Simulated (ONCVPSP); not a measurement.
**Transferability test, ONCV potential for Pb**

| Item | Value |
| --- | --- |
| Element | Pb |
| Generator | ONCVPSP 4.0.1 |
| Type | optimised norm-conserving Vanderbilt (ONCV) |
| Functional | LDA (Perdew-Zunger) |
| Relativity | fully relativistic |
| Frozen core | [Kr] 4d10 4f14 |
| Valence charge | 22 |
| Reference configuration | 5s2 5p6 5d10 6s1.75 6p2.25 |
| Partial waves | 5s+6s: rc 1.60 bohr, ncon 4, nbas 7, qcut 7.4 1/bohr, 3 projectors, debl 3.1 Ha; 5p+6p: rc 1.45 bohr, ncon 4, nbas 9, qcut 8.7 1/bohr, 2 projectors; 5d: rc 1.45 bohr, ncon 3, nbas 7, qcut 12 1/bohr, 3 projectors, debl 2.9 Ha |
| Local potential | polynomial inside 1.15 bohr (lpopt 3, dvloc0 1 Ha) |
| Core correction | Teter function, fcfact 3.75, rcfact 1.45 |

Open shells are filled in proportion to 2j + 1.

Energies are relative to the spin-unpolarised reference configuration 5s2 5p6 5d10 6s1.75 6p2.25; without spin polarisation the order of configurations can differ from experiment. Not all tests gave a result: 1 of 4 tests not solved or not reliable.

| valence configuration | charge | ΔE all-electron (eV) | error AE − PS (meV) |
| --- | --- | --- | --- |
| 5s2 5p6 5d10 6s2 6p2 | 0 | -2.124 | -0.1 |
| 5s2 5p6 5d10 6s2 6p1 | +1 | 4.834 | +0.3 |
| 5s2 5p6 5d10 6s2 6p0 | +2 | 18.758 | +0.8 |

Run time: the ONCVPSP run behind this took 6.5 s of wall time on one thread (processor not recorded).
